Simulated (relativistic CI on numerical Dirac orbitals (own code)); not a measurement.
Computed by Dirac-Coulomb-Breit CI, separate exchange-only KLI orbitals for each configuration, model QED, unscaled Slater integrals (own radial code, finite nucleus).

The strongest absorption lines from the ground level of an ion, among the configurations computed and to levels below about 7980 eV (vacuum wavelength in nm, gf): 0.15544 (1.2), 0.15556 (0.53), 0.20584 (1.1), 0.31310 (1.6), 0.31496 (1.4), 0.31561 (2), 1.1323 (1.1), 1.1402 (0.53).

**Question.** Which ion is it?
A. Bh XCI
B. Mc XCVII
C. Mc XCIX
D. Mc CI

**Answer.** C. Mc XCIX has 17 electrons and the ground level 3s²3p⁵ ²P°3/2; the strongest line goes to 3s²3p⁴3d ²D5/2. The pattern of lines fixes the number of electrons, and along that sequence the line energies rise steadily with the charge (about as its square where n changes within one kind of shell, about linearly where n is kept but much faster in heavy ions where fine structure, which grows about as Z⁴, sets the gap, and irregularly where shells cross), which fixes Z. Configurations outside the model, such as inner-shell arrays, can give stronger lines. At this charge energies of transitions that change n are usually good to better than 1 %, and those within a shell (Δn = 0) to a few per cent.

LS names give the leading component of a level, which can be under half, so a name can repeat, a term be missing and a line seem to break the LS rules.

The calculation behind this took 1.5 s of wall time on one thread of Arm Neoverse V1. The host was shared with other jobs, which can slow a run.
